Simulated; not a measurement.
Rn IX, 78 electrons, occupied as [Xe] 4f14 5d10 (the NIST ground configuration).

Calculated with a radial shooting solver on a logarithmic mesh with Libxc functionals: scalar-relativistic Kohn-Sham, exchange-only LDA, spin-polarised, spherical densities, point nucleus.

Energy parts (hartree):
part                   energy
total             -23520.5656
kinetic            26996.1549
electron-nucleus  -58760.0816
Hartree             8638.6340
exchange            -395.2729

Orbitals (lengths in bohr, moments of r in powers of bohr; <r^-3> diverges for s and p1/2; r(max) is where P^2 peaks):
orbital  occ.  eigenvalue (hartree)       <r^4>      <r^2>  <r^-3>    r(max)
1s          2             -3626.420   2.781e-07  0.0003151       -  0.009123
2s          2             -663.4700  0.00003934   0.004752       -   0.05342
2p          6             -563.1454  0.00003378   0.004121   35840   0.04491
3s          2             -165.5347    0.001401    0.03049       -    0.1508
3p          6             -137.1828    0.001601    0.03199    8467    0.1520
3d         10             -110.0377    0.001229    0.02653   994.7    0.1239
4s          2             -42.28280     0.02960     0.1436       -    0.3375
4p          6             -33.00046     0.04021     0.1656    2144    0.3578
4d         10             -22.81943     0.05229     0.1833   225.7    0.3622
4f         14             -11.71512     0.07134     0.1958   48.09    0.3202
5s          2             -11.11421      0.6072     0.6554       -    0.7179
5p          6              -8.37572       1.010     0.8377   456.8    0.7983
5d         10              -5.32368       2.261      1.225   37.01    0.9269
6s          0              -4.07689       11.32      2.877       -     1.531
6p          0              -3.30178       19.60      3.781   104.6     1.758

The highest occupied level is 5d at -144.86 eV. For comparison, the ionisation energy in NIST's Atomic Spectra Database is 154 eV (theoretical). In exact Kohn-Sham theory the highest level is minus the ionisation energy, but local and semilocal functionals leave it too shallow, through self-interaction and a potential that decays too fast; potentials with the right tail come closer. Summed over all electrons, <r^2> = 25.00 bohr^2, which gives a Langevin (diamagnetic) susceptibility term of -19.8 x 10^-6 cm^3/mol. The density falls to 0.001 e/bohr^3 at r = 2.48 bohr.

Beside tabulated values, note that scalar-relativistic runs lack spin-orbit coupling.

Timing: the calculation behind this took 0.32 s of wall time on one thread (processor not recorded).
